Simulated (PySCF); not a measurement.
**Telling isomers of C$_{8}$H$_{9}$F$_{3}$ apart by NMR**

Theory: shielding tensors at PBE0/pcSseg-1 (GIAO), B3LYP/pcJ-1 coupling constants (spin–dipole term left out of most H,H and C,H couplings), PBE0-D3(BJ)/def2-SVP structure, in PySCF (no solvent, no relativistic terms, equivalent nuclei averaged, one conformer).

Scale: TMS for $^{1}$H, $^{13}$C (reference shieldings calculated alike). Multiplet labels drop J under 1 Hz and among equivalent protons, and merge close values. Unscaled 3J(H,H) run several per cent high. Vicinal couplings that depend on rotamer populations or ring flexing (ring, CH–CH, X–H and H–F types) are those of the one conformer. One-bond C–F couplings are unscaled and too large by tens of Hz. Shifts are as computed. Against solution values, carbons near 30 ppm lie about +2 ppm off and those near 130 ppm about +5 ppm. Of 1211 compounds with measured shifts, 218 miss one by over three times the rms of a fit or turn the order of signals round; such compounds aren't used in these exercises.

(1) Tabulate the signals of `FC(F)=C(F)[C@@H]1C[C@H]2CC[C@H]21`, `C=CC(C=C)/C=C\C(F)(F)F`, `CC/C=C\C#CCC(F)(F)F` and their relative energies.

(2) What is the quickest way to tell C=CC(C=C)/C=C\C(F)(F)F from CC/C=C\C#CCC(F)(F)F?

(3) What is the quickest way to tell FC(F)=C(F)[C@@H]1C[C@H]2CC[C@H]21 from C=CC(C=C)/C=C\C(F)(F)F?

(4) What is the quickest way to tell FC(F)=C(F)[C@@H]1C[C@H]2CC[C@H]21 from CC/C=C\C#CCC(F)(F)F?

Results:

(1) 
```tsv
SMILES	carbon types	δC	δH	E rel. (kcal/mol)
FC(F)=C(F)[C@@H]1C[C@H]2CC[C@H]21	2×C 3×CH 3×CH2	160.4, 135.4, 41.0, 38.4, 32.2, 31.7, 28.2, 28.1	2.98 (m, 1H), 2.70 (m, 1H), 2.64 (m, 1H), 2.47 (m, 1H), 2.46 (m, 1H), 2.44 (m, 1H), 2.12 (m, 1H), 1.91 (ddd, 1H), 1.80 (m, 1H)	18.9
C=CC(C=C)/C=C\C(F)(F)F	1×C 5×CH 2×CH2	153.5, 145.4, 128.5, 126.1, 124.5, 55.1	5.99 (t, 1H), 5.85 (m, 2H), 5.62 (m, 2H), 5.59 (dq, 1H), 5.43 (m, 2H), 3.91 (m, 1H)	2.0
CC/C=C\C#CCC(F)(F)F	3×C 2×CH 2×CH2 1×CH3	159.6, 129.7, 114.5, 91.8, 87.6, 29.2, 27.8, 15.3	6.18 (dtt, 1H), 5.50 (dtt, 1H), 3.00 (qdd, 2H), 2.39 (dqd, 2H), 1.03 (t, 3H)	0.0
```

Energies are electronic energies at PBE0/pcSseg-1 on these geometries, without zero-point or thermal terms, each for the one conformer computed, which needn't be the lowest.

(2) Count the carbon signals: 6 against 8. The first has a terminal =CH2 carbon at 126.1 ppm, the second a propargylic sp3 CH2 at 29.2 ppm. Their most deshielded carbons lie at 153.5 and 159.6 ppm.

(3) Count the carbon signals: 8 against 6. The first has an sp3 CH2 in a ring at 31.7 ppm, the second an alkene CH at 153.5 ppm. Their most deshielded carbons lie at 160.4 and 153.5 ppm. In the proton spectra the most deshielded non-exchanging signals are 2.98 (m, 1H) and 5.99 (t, J = 12.8 Hz, 1H).

(4) Both give the same number of carbon signals, but DEPT or the intensities differ. The first has an sp3 CH in a ring at 41.0 ppm, the second an alkene CH at 159.6 ppm. Their most deshielded carbons lie at 160.4 and 159.6 ppm. In the proton spectra the most deshielded non-exchanging signals are 2.98 (m, 1H) and 6.18 (dtt, J = 12.4, 9.3, 1.5 Hz, 1H).

Wall time of the runs with 20 atoms in the input: PBE0/pcSseg-1 NMR shielding (3 runs), 34 to 38 s each; B3LYP/pcJ-1 indirect spin-spin coupling (3 runs), 2 to 2.2 min each. They ran on 2 threads of various AMD EPYC and Intel Xeon processors. The times give a sense of scale, and aren't a controlled comparison. The hosts were shared, so the times are rough.
